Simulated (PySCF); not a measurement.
Isomers of C7H9ClO2, mass 160.029 u with the commonest isotopes. Level of theory: PBE0/pcSseg-1 in PySCF (dipole) on a GFN2-xTB geometry, gas phase. One conformer each, none proved a minimum here; rigid rotors.

Question: Order these by rotational constant C, largest first.
A. `[CH2:1]=[CH:2][C@@:3]1([C:4](=[O:5])[Cl:6])[CH2:7][C@@H:8]1[O:9][CH3:10]` with C1–C2–C3–C4 -177°, C2–C3–C4–O5 -13°, C7–C8–O9–C10 -154°
B. `[CH2:1]=[CH:2][C@@:3]1([O:4][CH3:5])[CH2:6][C@@H:7]1[C:8](=[O:9])[Cl:10]` with C1–C2–C3–O4 -20°, C2–C3–O4–C5 -70°, C6–C7–C8–O9 163°
C. `[CH2:1]=[CH:2]/[C:3]([CH3:4])=[C:5](\[O:6][CH3:7])[C:8](=[O:9])[Cl:10]` with C1–C2–C3–C4 -4°, C3–C5–O6–C7 -116°, C3–C5–C8–O9 24°
D. `[CH2:1]=[CH:2][C@@H:3]1[CH2:4][C@@:5]1([O:6][CH3:7])[C:8](=[O:9])[Cl:10]` with C1–C2–C3–C4 -148°, C4–C5–O6–C7 70°, C4–C5–C8–O9 21°

Answer: A (796.9 MHz), B (738.8 MHz), D (701.0 MHz), C (590.5 MHz).

Question: Order these by rotational constant B, largest first.
A. `[CH2:1]=[CH:2][C@@H:3]1[CH2:4][C@@:5]1([O:6][CH3:7])[C:8](=[O:9])[Cl:10]` with C1–C2–C3–C4 -148°, C4–C5–O6–C7 70°, C4–C5–C8–O9 21°
B. `[CH2:1]=[CH:2]/[C:3]([CH3:4])=[C:5](\[O:6][CH3:7])[C:8](=[O:9])[Cl:10]` with C1–C2–C3–C4 -4°, C3–C5–O6–C7 -116°, C3–C5–C8–O9 24°
C. `[CH2:1]=[CH:2][C@@:3]1([C:4](=[O:5])[Cl:6])[CH2:7][C@@H:8]1[O:9][CH3:10]` with C1–C2–C3–C4 -177°, C2–C3–C4–O5 -13°, C7–C8–O9–C10 -154°

Answer: C (1036 MHz), A (797.2 MHz), B (769.1 MHz).

Question: Order these by out-of-plane moment Σ m c² = (Ia + Ib − Ic)/2, smallest first.
A. `[CH2:1]=[CH:2][C@@:3]1([C:4](=[O:5])[Cl:6])[CH2:7][C@@H:8]1[O:9][CH3:10]` with C1–C2–C3–C4 -177°, C2–C3–C4–O5 -13°, C7–C8–O9–C10 -154°
B. `[CH2:1]=[CH:2]/[C:3]([CH3:4])=[C:5](\[O:6][CH3:7])[C:8](=[O:9])[Cl:10]` with C1–C2–C3–C4 -4°, C3–C5–O6–C7 -116°, C3–C5–C8–O9 24°
C. `[CH2:1]=[CH:2][C@@:3]1([O:4][CH3:5])[CH2:6][C@@H:7]1[C:8](=[O:9])[Cl:10]` with C1–C2–C3–O4 -20°, C2–C3–O4–C5 -70°, C6–C7–C8–O9 163°
D. `[CH2:1]=[CH:2][C@@H:3]1[CH2:4][C@@:5]1([O:6][CH3:7])[C:8](=[O:9])[Cl:10]` with C1–C2–C3–C4 -148°, C4–C5–O6–C7 70°, C4–C5–C8–O9 21°

Answer: B (35.36 u·Å²), C (100.57 u·Å²), A (106.51 u·Å²), D (110.29 u·Å²).

```tsv
SMILES	point group	Ia (u·Å²)	Ib (u·Å²)	Ic (u·Å²)	κ	μa (D)	μb (D)	μc (D)
C=C[C@@]1(C(=O)Cl)C[C@@H]1OC	C1	359.45	487.74	634.18	-0.21	2.19	2.50	0.38
C=C[C@@H]1C[C@@]1(OC)C(=O)Cl	C1	307.57	633.94	720.93	-0.80	1.88	2.28	1.27
C=C/C(C)=C(\OC)C(=O)Cl	C1	269.50	657.07	855.84	-0.72	3.02	1.61	0.90
C=C[C@@]1(OC)C[C@@H]1C(=O)Cl	C1	248.13	637.10	684.09	-0.92	3.30	0.73	0.46
```

Cost: 4 timed runs behind this (PBE0/pcSseg-1 NMR shielding; inputs of 19 atoms) took 51 s to 2.3 min of wall time each, on one thread of Arm Neoverse N1 (where recorded). Some hosts were shared with other jobs.
